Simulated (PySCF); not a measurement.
# Structure from NMR data

An unknown has the formula C8H7F. Its calculated NMR data are:

$^{1}$H NMR (600 MHz, computed): δ 7.39 (d, 1H), 7.23 (d, 1H), 6.88 (m, 1H), 6.48 (m, 1H), 5.74 (m, 1H), 5.13 (m, 1H), 5.03 (m, 1H).

$^{13}$C{$^{1}$H} NMR (computed): δ 159.0 (CH), 155.8 (C), 155.1 (CH), 151.9 (CH), 149.8 (C), 115.2 (CH), 108.9 (CH), 101.2 (CH2).

Non-relativistic, in vacuum, one computed conformer. Geometry: GFN2-xTB; shieldings: GIAO PBE0/pcSseg-1; PySCF 2.14.0 with density-fitted response routines.

Shifts are taken against calculated references (same method and geometry level): $^{1}$H and $^{13}$C against TMS.

Choose the structure that fits.
A. C=CC1=CC(=C)/C1=C/F
B. C=C1C=C/C1=C\C=C/F
C. C#C[C@H]1CC(=C)/C1=C\F

Answers

B. 

Rings plus π bonds: 5 (1 ring in the answer). 8 carbon signals for 8 carbons: no two carbons are equivalent. Carbon types of the structure: 2 × C, 5 × CH, 1 × CH2, which accounts for all hydrogens. δC 159.0, 155.1, 151.9, 115.2, 108.9: alkene CH; an sp2 carbon of a C=C bond. δC 155.8, 149.8: fully substituted alkene carbon; as expected for a trigonal carbon in a double bond. δC 101.2: terminal =CH2 carbon; the olefinic region. δH 7.39, 7.23, 6.88, 6.48, 5.74: hydrogen on an alkene CH; attached to an sp2 carbon and in the plane of the double bond. δH 5.13, 5.03: hydrogen on a terminal =CH2 carbon; a vinylic proton, deshielded by the sp2 carbon and the C=C anisotropy.

The others: C#C[C@H]1CC(=C)/C1=C\F has carbons computed at 157.0, 147.5, 130.2, 120.1, 90.3, 77.1, 38.6, 25.4, with a different DEPT pattern; C=CC1=CC(=C)/C1=C/F has carbons computed at 160.7, 150.8, 147.0, 143.5, 134.7, 132.8, 128.4, 100.7, with a different DEPT pattern.

Splittings by $^{19}$F in the carbon and heteronuclear signals aren't shown, as no couplings were computed. Shifts are as computed. Against solution values, carbons near 30 ppm lie about +3 ppm off and those near 130 ppm about +5 ppm. Of 1211 compounds with measured shifts, 218 miss one by over three times the rms of a fit or turn the order of signals round; such compounds aren't used in these exercises. Multiplicities follow the n + 1 count of equivalent neighbours, as no J values were calculated; m marks all less simple cases, F and P coupling included.

Time and hardware: 3 timed runs behind this (PBE0/pcSseg-1 NMR shielding; inputs of 16 atoms) took 26 to 59 s of wall time each, on one thread of Arm Neoverse V2 (where recorded). Some hosts were shared, so the times are rough.
